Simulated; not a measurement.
ClGaH3In. Total charge 0; spin multiplicity 1. In takes the def2 core potential. The bonds changed during the relaxation, so this is another structure than the one it started from.

```csv
atom,x (Å),y (Å),z (Å)
Cl1,-0.699,-1.623,0.984
In2,0.048,-0.010,-0.826
Ga3,0.129,0.634,1.924
H4,-0.084,-0.592,-2.407
H5,-0.872,1.257,0.090
H6,1.478,0.334,0.235
```

**Question.** What are the harmonic wavenumbers in cm⁻¹ at PBE0-D4/def2-TZVP (finite differences of forces, unscaled)? (Best estimate.)

**Answer.** Computed: 91, 167, 184, 270, 417, 498, 596, 660, 756, 1462, 1588, 1910.

**Question.** Is this a minimum?

**Answer.** Yes, all 12 modes are real.

**Question.** Give the ideal-gas thermochemistry at 298.15 K and 1 bar (rigid rotor, harmonic oscillator; point group Cs, symmetry number 1).

**Answer.** Zero-point energy 51.4 kJ/mol; H(298) − E = 70.1 kJ/mol; entropy 348.5 J/(mol·K), of which translation 176.3, rotation 119.3, vibration 52.9; G(298) − E = -33.8 kJ/mol. Modes under 100 cm⁻¹ are hindered rotations or soft bends, so the harmonic entropy is rough.

Wall-clock times of runs on this molecule (6 atoms): PBE0-D4/def2-TZVP relaxation, 45 s; PBE0-D4/def2-TZVP vibrational analysis, 1.9 min. They ran on 2 threads of Arm Neoverse V2. The hosts were shared, and the program was a development build.
